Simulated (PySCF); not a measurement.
The numbers are results of PBE-D3(BJ)/def2-TZVP // PBE0-D3(BJ)/def2-SVP in PySCF, not measurements. Gas-phase values, no solvent. One relaxed conformer stands for a flexible species; it need not be the lowest. Excitations are Tamm–Dancoff values on a coarser integration grid. The basis has no diffuse functions, so Rydberg states are missing or too high.

Reference species (SMILES): `Bc1ccccc2cccc1-2` (neutral, multiplicity 1).

* **T1 excitation (TDA)**: 1.33 eV
* **S1–T1 gap (TDA)**: 0.46 eV
* **S1 excitation (TDA)**: 1.79 eV

After one change: the T1 excitation (TDA) goes up by 0.57 eV; the S1–T1 gap (TDA) goes up by 0.12 eV; the S1 excitation (TDA) goes up by 0.70 eV.

Question: What was changed between the two runs? The new species is one of these.
(A) `Bc1ccc2cccc-2cc1`
(B) `Bc1cc2cccccc-2c1`
(C) `Bc1cccc2cccc-2c1`

Answer: C, `Bc1cccc2cccc-2c1`
